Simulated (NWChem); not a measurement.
|  | SMILES | formula | geometry optimised at |
|---|---|---|---|
| A | C#CB(C)C#C | C5H5B | PBE0/def2-SVP |
| B | [CH3][V]([F])([F])=[S] | CH3F2SV | PBE0/def2-SVP |
| C | C/C([SiH3])=C/F | C3H7FSi | PBE0/def2-SVP |
| D | SB(Cl)Cl | BHSCl2 | PBE0/def2-SVP |

Rank by dipole moment, lowest first, as NWChem gives it at M06-2X/6-31G*. Flexible species stand in one conformer each, which need not be the lowest.

A (0.21 D), D (1.38 D), C (1.67 D), B (2.20 D)
